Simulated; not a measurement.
Consider the hydrogenolysis of a C–C bond: `CCN1BC1` + H₂ → `CN1BC1` + CH₄.

Calculated with an electronic-structure code (gas phase, PBE0-D4/def2-TZVP geometries, no zero-point term in ΔE). CCSD(T)/CBS is the MP2 limit (def2-TZVPP, def2-QZVPP) plus CCSD(T) − MP2 in def2-TZVPP, frozen cores. This one scheme is used for every species. DFT in def2-TZVPP. B3LYP here is the variant with VWN-RPA as its local correlation; programs differ in this. One conformer a species, not always the lowest.

| level | ΔE (kJ/mol) | difference from CCSD(T)/CBS |
| --- | --- | --- |
| r2SCAN-D4 | -61.3 | -2.3 |
| ωB97X-V | -60.9 | -1.9 |
| ωB97M-V | -61.4 | -2.4 |
| B2PLYP | -66.5 | -7.5 |
| PBE | -64.8 | -5.8 |
| r2SCAN | -62.8 | -3.8 |
| PBE0 | -66.1 | -7.1 |
| B3LYP | -71.7 | -12.7 |
| HF/def2-TZVPP | -77.9 | -18.9 |
| MP2/def2-TZVPP | -56.7 | 2.3 |
| SCS-MP2/def2-TZVPP | -60.2 | -1.2 |
| CCSD/def2-TZVPP | -63.7 | -4.7 |
| HF/def2-QZVPP | -77.6 | -18.6 |
| MP2/def2-QZVPP | -55.9 | 3.1 |
| SCS-MP2/def2-QZVPP | -59.6 | -0.6 |
| MP2/CBS(def2) | -55.5 | 3.5 |
| CCSD(T)/CBS | -59.0 | 0 |

Largest T1 diagnostic among the species: 0.013.

The D4 term adds +8.1 kJ/mol with B3LYP and +4.5 kJ/mol with PBE0; it sums over pairs of atoms, weighted by their polarisabilities, and B3LYP, whose exchange is more repulsive, gets the larger term. In def2-TZVPP, CCSD(T) changes the Hartree–Fock value by +17.7 kJ/mol (the triples alone add +3.5 kJ/mol) and MP2 changes it by +21.2 kJ/mol.

CCSD(T)/CBS has its own doubt, a few kJ/mol and more with outer-core shells, so smaller differences from it don't rank the levels.

Wall-clock times of runs on species here (2 to 13 atoms): B97M-V/def2-TZVPP single point (3 runs), 0.15 to 8 s each on 2 threads; r2SCAN-D4/def2-TZVPP single point (4 runs), 0.2 to 4 s each on 2 to 4 threads; wB97M-V/def2-TZVPP single point (4 runs), 0.15 to 11 s each on 2 to 4 threads; CCSD(T)/def2-TZVPP single point (4 runs), 0.1 s to 2.1 min each on 2 to 4 threads. The processor was Arm Neoverse V2 (where recorded). Some hosts were shared, so the times are rough. The program was a development build.
